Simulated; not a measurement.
Ir IV, configuration [Kr] 4d10 4f14 5s2 5p5.75 5d6.25 (fractional occupations, a model configuration). Method: scalar-relativistic Kohn-Sham, PBEsol, spin-polarised, spherical densities, finite nucleus; open shells are filled with parallel spins first (spin-orbit coupling, left out, can overturn this in heavy ions); Fermi nuclear charge, rms radius 5.4032 fm; computed with a radial shooting solver on a logarithmic mesh with Libxc functionals.

Local quantities along the radius. ELF = 1/(1 + alpha^2) is the electron localisation function; alpha = (tau - tau_W)/tau_unif compares the Pauli kinetic energy density with that of the uniform gas (summed over spins); -r V(r) is the screened charge that the Kohn-Sham potential of spin up presents (atomic units); 4 pi r^2 rho is in e/bohr; s = |grad rho|/(2 (3 pi^2)^(1/3) rho^(4/3)) is the reduced gradient. tau is taken from the large components.

r (bohr)    ELF    alpha  -r V(r)  4 pi r^2 rho       s
0.001154  0.999  0.02381    76.47         11.40  0.8316
0.00154   0.999  0.02606    76.28         17.30  0.7345
0.002037  0.999  0.02951    76.03         25.46  0.6671
0.002717  0.999  0.03516    75.69         36.88  0.6216
0.003624  0.998  0.04449    75.25         51.58  0.5974
0.004795  0.996  0.06013    74.68         68.35  0.5931
0.006396  0.992  0.09000    73.92         85.99  0.6086
0.00853   0.978   0.1511    72.95         100.1  0.6442
0.01129   0.926   0.2825    71.75         106.1  0.6931
0.01505   0.742   0.5901    70.19         102.7  0.7291
0.01992   0.441    1.125    68.29         95.40  0.6673
0.02657   0.336    1.406    65.90         96.93  0.4456
0.03543   0.518   0.9638    63.02         116.4  0.2856
0.04688   0.721   0.6219    59.65         139.5  0.3236
0.06253   0.689   0.6711    55.56         138.7  0.4449
0.0834    0.409    1.201    50.84         116.0  0.4515
0.1103    0.407    1.207    45.72         115.1  0.2392
0.1472    0.687   0.6745    40.02         132.3  0.2683
0.1947    0.629   0.7679    34.17         108.6  0.4703
0.2597    0.276    1.621    28.00         71.91  0.3749
0.3464    0.567   0.8738    22.04         80.38  0.1643
0.4583    0.710   0.6398    16.68         76.83  0.3631
0.6113    0.466    1.070    12.21         42.84  0.5765
0.8088    0.344    1.380    9.000         23.48  0.4869
1.079     0.608   0.8037    6.686         16.66  0.4822
1.439     0.598   0.8193    5.149         9.371  0.7392
1.904     0.356    1.346    4.279         3.681   1.177
2.539     0.111    2.830    3.727        0.9298   2.164
3.387     0.013    8.561    3.453        0.1304   4.999
4.481     0.000    44.81    3.274      0.008361   15.39

On this mesh the ELF has minima near r = 0.027, 0.096, 0.26, 0.71 bohr, which separate the shells, and maxima near 0.054 (0.74), 0.17 (0.72), 0.46 (0.71), 1.2 (0.65).

Timing: the run behind this needed 0.29 s (wall time) on one thread of Arm Neoverse V1. The host was shared with other jobs.
